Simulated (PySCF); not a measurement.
C4HBrO2.
Geometry (GFN2-xTB, Å), atoms numbered from 1 in this order:
```xyz
8
C4HBrO2 angstrom
O     -2.343   -0.156   -0.069
C     -1.155   -0.072   -0.036
C     -0.010   -1.013   -0.032
C      0.911   -0.014    0.020
Br     2.758   -0.005    0.070
C     -0.118    1.084    0.024
O     -0.100    2.270    0.058
H      0.065   -2.084   -0.060
```

The closed-shell SCF was solved with PySCF and density fitting under several settings on one GFN2-xTB geometry (grid level 2 and gas phase unless stated).

| settings | basis functions | SCF cycles | E (Eh) | HOMO (eV) | LUMO (eV) | dipole (D) |
| --- | --- | --- | --- | --- | --- | --- |
| PBE0/pcSseg-1 | 148 | 14 | -2876.6221 | -7.57 | -2.73 | 4.10 |
| PBE0/def2-SVPD | 175 | 14 | -2876.4131 | -7.64 | -2.81 | 4.38 |
| PBE0/pcSseg-1, IEF-PCM methanol, energy threshold 1e-08 Eh | 148 | 11 | -2876.6334 | -7.52 | -2.41 | 5.33 |
| wB97X/def2-SVPD, IEF-PCM tetrahydrofuran | 175 | 14 | -2877.0015 | -10.02 | -0.34 | 5.53 |

Q: Estimate the rows for these settings: (1) CAM-B3LYP/cc-pVDZ, fitting basis def2-qzvpp-jkfit; (2) PBE0/pcSseg-1, energy threshold 1e-07 Eh; (3) PBE0/6-31G*, start guess vsap, fitting basis def2-qzvpp-jkfit.

A: 
```csv
settings,basis functions,SCF cycles,E (Eh),HOMO (eV),LUMO (eV),dipole (D)
"CAM-B3LYP/cc-pVDZ, fitting basis def2-qzvpp-jkfit",116,12,-2877.5413,-8.60,-1.22,3.77
"PBE0/pcSseg-1, energy threshold 1e-07 Eh",148,10,-2876.6221,-7.57,-2.73,4.10
"PBE0/6-31G*, start guess vsap, fitting basis def2-qzvpp-jkfit",118,18,-2876.6173,-7.29,-2.44,3.84
```

Q: Over all rows, what range does the HOMO–LUMO gap span?

A: From 4.83 eV (PBE0/def2-SVPD) to 9.68 eV (wB97X/def2-SVPD, IEF-PCM tetrahydrofuran). The functional of the narrowest has 25 % exact exchange, that of the widest range-separated exact exchange.

Q: Compare two rows with the functional PBE0: PBE0/pcSseg-1, energy threshold 1e-07 Eh and PBE0/6-31G*, start guess vsap, fitting basis def2-qzvpp-jkfit. Which energy is lower, and by how much?

A: PBE0/pcSseg-1, energy threshold 1e-07 Eh (148 functions) lies 0.0048 Eh or 3.0 kcal/mol below PBE0/6-31G*, start guess vsap, fitting basis def2-qzvpp-jkfit (118 functions).

Cycle counts include a coarse-grid stage where the run had one. All basis functions are spherical, in the Pople sets too. The species at its GFN2-xTB geometry.

Wall-clock times with 8 atoms in the input: CAM-B3LYP/cc-pVDZ NMR shielding, 26 s; PBE0/6-31G* NMR shielding, 31 s; PBE0/pcSseg-1 NMR shielding (3 runs), 28 to 41 s each; TDDFT PBE0/def2-SVPD, 39 s; wB97X/def2-SVPD NMR shielding, 47 s. They ran on one thread of Arm Neoverse N1 (where recorded). Each time covers all that its run computed. Some hosts were shared, so the times are rough.
